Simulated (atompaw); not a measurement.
rhenium (Re): PAW (atompaw) pseudisation with PBE, non-relativistic reference atom.

atompaw 4.2.0.5 input, output lines left out:

```
Re 75
GGA-PBE loggrid 2001 logderivrange -7 5 301
6 6 5 4 0 0
6 1 0
5 2 5
0 0 0
c
c
c
c
v
v
c
c
c
v
v
c
c
v
c
2
2.40 2.00 2.15 1.90
n
n
y
2
n
modrrkj vanderbiltortho besselshape
bessel
1.85
1.90
1.40
2.40
2.40
1.80
```

(1) Estimate the cutoffs (Ry, on a coarse ladder) from which the occupation-weighted sum of valence levels, in a spherical-Bessel basis at the reference potential, stays within 10 and 1 mRy of its value at 400 Ry.

(2) What does a ghost test show?

(3) Is the overlap operator S = 1 + Σ q|β⟩⟨β| positive definite (Bessel basis up to 400 Ry)?

(4) Which valence shell sets the plane-wave cutoff?

Answers

(1) 30 Ry and 45 Ry.

(2) No extra level below or beside the all-electron valence levels (s, p, d, f tested).

(3) Yes: its lowest eigenvalue is 0.57 (d channel).

(4) 5p: its level needs 30 Ry to come within 1 mRy, against 21 Ry for 5s.

Run time: the atompaw run behind this took 1.1 s on one thread (processor not recorded).
